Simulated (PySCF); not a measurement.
Lowest singlet excitation (eV) of eight silicon and germanium compounds: TDA-PBE beside TDA-CAM-B3LYP, computed with PySCF for isolated molecules in the bases named; differences from unrounded values. The eight are the first of their class met in an unordered collection, after screening for sound electronic states; none was chosen by its value. Each molecule has one DFT geometry for both levels.

| molecule | basis | TDA-CAM-B3LYP | TDA-PBE | difference |
|---|---|---|---|---|
| Ge(OMe)(SiH3) (CH₆GeOSi), SMILES C[O][Ge][SiH3] (connectivity only; charge and spin as stated), neutral, multiplicity 1 | def2-SVPD | 2.43 | 2.39 | -0.03 |
| C₂H₈OSi₃, SMILES O[Si@H]1C=C[Si@@H]1[SiH3] | def2-SVPD | 5.18 | 4.23 | -0.96 |
| CH5ClFNSi, SMILES NC[Si@H](F)Cl | def2-SVPD | 6.03 | 5.25 | -0.79 |
| C₂H₁₂OSi₃, SMILES [SiH3]C[Si@@H](OC)[SiH3] | def2-SVPD | 6.87 | 5.70 | -1.17 |
| Si(H)2(OMe)(PH2) (CH7OPSi), SMILES CO[SiH2]P | def2-SVPD | 6.34 | 5.68 | -0.66 |
| C₂H₆N₂OSi, SMILES CN[SiH2]N=C=O | def2-SVPD | 6.30 | 5.34 | -0.96 |
| C3H7ClOSi, SMILES O=CCC[SiH2]Cl | def2-SVPD | 4.55 | 4.30 | -0.25 |
| ethenyl(silyloxy)silane (C₂H₈OSi₂), SMILES [SiH3]O[SiH2]C=C | def2-SVPD | 6.86 | 5.74 | -1.12 |

TDA-PBE lies below TDA-CAM-B3LYP in 8 and above it in 0 of the eight; the mean signed difference is -0.74 and the largest -1.17 eV.
